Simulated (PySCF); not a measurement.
Cu(acnac)(C2H2), C₇H₁₀CuNO (singlet state).
Structure used (PBE0-D3(BJ)/def2-SVP), in Å, numbered top down from 1:
```
atom  x, y, z in Å
Cu1   -0.821   -1.639   -0.080
O2     1.060   -1.209   -0.116
C3     1.498   -0.021   -0.038
C4     2.998    0.106   -0.096
C5     0.727    1.141    0.093
C6    -0.686    1.206    0.147
C7    -1.302    2.579    0.232
N8    -1.476    0.159    0.092
H9     3.347    1.144   -0.013
H10    3.442   -0.494    0.714
H11    3.359   -0.324   -1.043
H12    1.263    2.089    0.151
H13   -0.697    3.251    0.856
H14   -2.321    2.538    0.645
H15   -1.358    3.026   -0.774
H16   -2.459    0.410    0.142
C17   -1.034   -3.574   -0.235
C18   -2.168   -3.053   -0.148
H19   -0.263   -4.328   -0.329
H20   -3.248   -2.992   -0.101
```

Theory: TDDFT CAM-B3LYP/def2-SVPD, vertical, gas phase, core orbitals frozen in the response in PySCF 2.14.0, density-fitted response routines.

Kohn–Sham orbitals with the atoms that hold most of them (Löwdin shares over 4%, at most four atoms; ? is withheld):

```
orbital  ε (eV)                              atoms
 HOMO-3   -9.32    Cu1 72%, C18 10%, C17 6%, O2 4%
 HOMO-2   -9.11          Cu1 50%, C18 18%, C17 18%
 HOMO-1   -7.95    O2 32%, Cu1 25%, N8 11%, C17 6%
   HOMO   -7.04                                  ?
   LUMO       ?                                  ?
 LUMO+1    0.71  C18 25%, C17 24%, Cu1 22%, H20 9%
 LUMO+2    1.04    Cu1 42%, C7 11%, H16 7%, C18 4%
```

Problem. Which atoms hold the HOMO, and with what shares?

Solution. C5 (bonded to 2 C and H) 32%; N8 (bonded to C, Cu and H) 18%; O2 (bonded to C and Cu) 14%; C3 (bonded to 2 C and O) 12%. By element: carbon 45% or more, nitrogen 18%, oxygen 14%.

Problem. Give the leading atoms of the LUMO.

Solution. C6 (bonded to 2 C and N) 23%; C3 (bonded to 2 C and O) 19%; N8 (bonded to C, Cu and H) 16%; O2 (bonded to C and Cu) 12%. By element: carbon 42% or more, nitrogen 16%, oxygen 12%.

Problem. What is the LUMO energy, and the HOMO–LUMO gap?

Solution. ε(LUMO) = 0.52 eV; the gap is 7.56 eV (0.2778 hartree).

Problem. How does S1 compare with the orbital gap of 7.56 eV?

Solution. S1 is at 4.56 eV (f = 0.0021), 3.00 eV below the gap, made of HOMO→LUMO+1 (50%), HOMO-2→LUMO+1 (42%). Its leading pair isn't HOMO and LUMO; the energies of that pair differ by 7.75 eV. 

Problem. Give energy, strength and leading configuration of S2 and S3, and follow the Löwdin shares of the leading atoms from the occupied to the empty orbital.

Solution. 
- S2 (4.62 eV, f 0.220), HOMO→LUMO (92%): C5 32% → at most 13%, N8 18% → 16%, C6 at most 13% → 23%, C3 12% → 19%; the Löwdin share of copper is at most 13% in HOMO and at most 13% in LUMO
- S3 (4.78 eV, f 0.0002), HOMO-1→LUMO (93%): O2 32% → 12%, Cu1 25% → at most 13%, C6 at most 6% → 23%, C3 at most 6% → 19%; the Löwdin share of copper is 25% in HOMO-1 and at most 13% in LUMO

Löwdin shares depend on the basis, the more so with diffuse functions.

Hardware: Intel Xeon 6975P-C, 2 threads, no GPU (shared host). Cost: 76 s wall, 2.8 min CPU (grids of density and orbitals included), 2.0 GiB resident at most.
